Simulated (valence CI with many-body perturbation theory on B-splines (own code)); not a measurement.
Fr⁴⁶⁺ in brief

Calculated by relativistic CI+MBPT: five valence electrons over a frozen Dirac-Fock core [Kr], radial functions for each j: 7 s, 7 p, 8 d, 6 f, 4 g, 1 h, with the one-electron correlation potential Σ1, the two-electron term Σ2, the three-electron term Σ3, Breit, model QED; selected CI, second order for the rest, scaled by the run's own slope (own B-spline code, finite nucleus).

The last digits are not significant, and no measured levels were compared; by estimate large intervals hold to a few tenths of a per cent, small ones and those within an open d or f shell to about a per cent. Among the levels kept, up to 410 cm⁻¹ of a level comes from second order outside the variational space, and about a tenth of that is noise between levels of different J, which matters for small intervals. Only levels of the ground parity were solved; by the run's estimate the other parity begins above the list, which can be wrong where configurations are misplaced.

Levels are named by their leading jj configuration (3d3/2^4 stands for four electrons in 3d with j = 3/2), which in mixed levels can hold well under half, so a name can repeat and another be missing.

Rates and lifetimes use the calculated energies. Strong lines usually hold to 10 to 20 %, long lifetimes can be off by a factor of two.

Q: What is the ground level?

A: (4d3/2^4 4d5/2) J=5/2, composition 26 % 4d5 2D + 24 % 4d5 4P + 19 % 4d5 2F, g = 1.262.

Q: What is the ionisation energy?

A: 2451.2 eV; NIST lists 2450 ± 4 eV (theoretical).

Q: How well does LS coupling describe the low levels?

A: Among the lowest 20 levels the leading LS term, summed over configurations, holds 49 % on average. For single configurations the figures are 49 % in LS and 98 % in jj coupling. Terms mix most in the J = 5/2 level at 0 cm⁻¹, where the leading one holds 26 %.

Run time: the run behind this needed 1.7 min of wall time on one thread of Arm Neoverse V2. The host was shared with other jobs.
